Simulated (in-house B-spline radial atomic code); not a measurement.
Inner levels of bohrium as electrons are removed. A shift is the extra binding of the orbital against the neutral atom ([Rn] 5f14 6d5 7s2). The density at the nucleus is averaged over the nuclear charge. Computed with a B-spline radial code for spherical atoms: Dirac-Hartree-Fock, average of the configuration, finite nuclei.

```csv
ion,configuration,shift of 2p3/2 (eV),shift of 3s1/2 (eV),shift of 3d3/2 (eV),radius of 2p3/2 (bohr),radius of 3s1/2 (bohr),radius of 3d3/2 (bohr),Σ<r²> (bohr²),change of density at nucleus (bohr⁻³)
Bh80+,[Ar] 3d9,6046.84,5659.67,5692.75,0.046836,0.11319,0.10661,0.27363,-262691
Bh81+,[Ar] 3d8,?,?,?,?,?,?,?,?
Bh82+,[Ar] 3d7,?,?,?,?,?,?,?,?
Bh83+,[Ar] 3d6,6832.79,6269.5,6338.71,0.046721,0.11221,0.10503,0.22603,-238192
Bh84+,[Ar] 3d5,7099.14,6475.41,6557.34,0.046682,0.11188,0.10452,0.21079,-229800
Bh85+,[Ar] 3d4,7367.65,6682.64,6777.63,0.046642,0.11156,0.10401,0.19585,-221296
Bh86+,[Ar] 3d3,7638.34,6891.17,6999.57,0.046601,0.11123,0.1035,0.18121,-212678
Bh87+,[Ar] 3d2,7911.2,7101.02,7223.16,0.04656,0.11091,0.103,0.16685,-203946
```

Task: Fill in the row of Bh81+.

Result: shift of 2p3/2 (eV): 6306.64; shift of 3s1/2 (eV): 5861.63; shift of 3d3/2 (eV): 5906.42; radius of 2p3/2 (bohr): 0.046798; radius of 3s1/2 (bohr): 0.11286; radius of 3d3/2 (bohr): 0.10608; Σ<r²> (bohr²): 0.25744; change of density at nucleus (bohr⁻³): -254637.

Task: Fill in the row of Bh82+.

Result: shift of 2p3/2 (eV): 6568.63; shift of 3s1/2 (eV): 6064.91; shift of 3d3/2 (eV): 6121.74; radius of 2p3/2 (bohr): 0.04676; radius of 3s1/2 (bohr): 0.11253; radius of 3d3/2 (bohr): 0.10555; Σ<r²> (bohr²): 0.24157; change of density at nucleus (bohr⁻³): -246471.

Cost: 9 timed runs behind this needed 0.34 to 2.6 s of wall time each (median 0.49 s), on one thread (processor not recorded).
